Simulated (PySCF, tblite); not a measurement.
Isomers of C5H7FSi, one GFN2-xTB conformer each. Single-point energies are computed at PBE0/pcSseg-1 (PySCF, gas phase, no added dispersion term), electronic only.

| SMILES | GFN2-xTB relative energy (kJ/mol) |
| --- | --- |
| FCC1=CC=C[SiH2]1 | 21.7 |
| C#C[Si@@H]1C[C@@H]1CF | 212.4 |
| CC1=C(F)C=C[SiH2]1 | 0.0 |
| C[Si@H]1C=CC=C1F | 45.6 |
| C#C[Si@@H]1CC[C@H]1F | 141.5 |

Conformers: `[F:1][CH2:2][C:3]1=[CH:4][CH:5]=[CH:6][SiH2:7]1` with F1–C2–C3–C4 -169°; `[CH:1]#[C:2][Si@@H:3]1[CH2:4][C@@H:5]1[CH2:6][F:7]` with C4–C5–C6–F7 -162°; `[CH:1]#[C:2][Si@@H:3]1[CH2:4][CH2:5][C@H:6]1[F:7]` with C2–Si3–C4–C5 -119°, Si3–C4–C5–C6 12°, C4–C5–C6–F7 -132°, C2–Si3–C6–C5 122°.

Question: What does PBE0/pcSseg-1 give for the same structures?

Answer: 
| SMILES | PBE0/pcSseg-1 E (Eh) | PBE0/pcSseg-1 (kJ/mol) | GFN2-xTB (kJ/mol) | point group |
| --- | --- | --- | --- | --- |
| C[Si@H]1C=CC=C1F | -583.54702 | 0.0 | 45.6 | C1 |
| CC1=C(F)C=C[SiH2]1 | -583.54530 | 4.5 | 0.0 | Cs |
| FCC1=CC=C[SiH2]1 | -583.53459 | 32.6 | 21.7 | C1 |
| C#C[Si@@H]1CC[C@H]1F | -583.49238 | 143.5 | 141.5 | C1 |
| C#C[Si@@H]1C[C@@H]1CF | -583.47591 | 186.7 | 212.4 | C1 |

GFN2-xTB puts CC1=C(F)C=C[SiH2]1 lowest instead; measured from each level's own lowest isomer, the values differ by up to 45.6 kJ/mol (C[Si@H]1C=CC=C1F: 45.6 against 0.0). As drawn, the lowest has a C=C bond outside aromatic rings, which the highest lacks; the highest has a three-membered ring and a C≡C bond, which the lowest lacks. Neighbours about 10 kJ/mol apart or less (C[Si@H]1C=CC=C1F and CC1=C(F)C=C[SiH2]1) can change places with a better method, another conformer or zero-point energy.

Question: Which frontier levels, dipoles and rotational constants go with these structures?

Answer: 
```tsv
SMILES	HOMO (eV, PBE0/pcSseg-1)	LUMO (eV)	dipole (D)	A, B, C (MHz)
C[Si@H]1C=CC=C1F	-6.47	-1.46	1.61	2655, 2277, 1374
CC1=C(F)C=C[SiH2]1	-6.52	-1.47	1.43	3068, 2201, 1312
FCC1=CC=C[SiH2]1	-6.62	-1.59	1.70	4273, 1648, 1218
C#C[Si@@H]1CC[C@H]1F	-7.63	-0.59	2.12	3693, 1416, 1176
C#C[Si@@H]1C[C@@H]1CF	-6.91	-0.49	1.80	2699, 1635, 1185
```

Question: What happens when harmonic zero-point energies from GFN2-xTB frequencies are added?

Answer: 
```tsv
SMILES	ZPE (kJ/mol)	electronic (kJ/mol)	with ZPE (kJ/mol)
C[Si@H]1C=CC=C1F	264.7	0.0	0.1
CC1=C(F)C=C[SiH2]1	260.1	4.5	0.0
FCC1=CC=C[SiH2]1	259.7	32.6	27.7
C#C[Si@@H]1CC[C@H]1F	263.9	143.5	142.7
C#C[Si@@H]1C[C@@H]1CF	261.8	186.7	183.9
```

The zero-point energies span 5.0 kJ/mol. CC1=C(F)C=C[SiH2]1 becomes the lowest.

Question: As an exercise, what shares would exp(−E/RT) give at 500 K from these electronic energies alone (no entropy, no degeneracies)?

Answer: RT = 4.157 kJ/mol: C[Si@H]1C=CC=C1F 74.7 %, CC1=C(F)C=C[SiH2]1 25.3 %, FCC1=CC=C[SiH2]1 under 0.1 %, C#C[Si@@H]1CC[C@H]1F under 0.1 %, C#C[Si@@H]1C[C@@H]1CF under 0.1 %.

Wall time of the runs with 14 atoms in the input: PBE0/pcSseg-1 NMR shielding in PySCF (5 runs), 20 to 42 s each. They ran on one thread of Arm Neoverse N1 or Arm Neoverse V1. The times give a sense of scale. The hosts were shared with other jobs, which can slow a run.
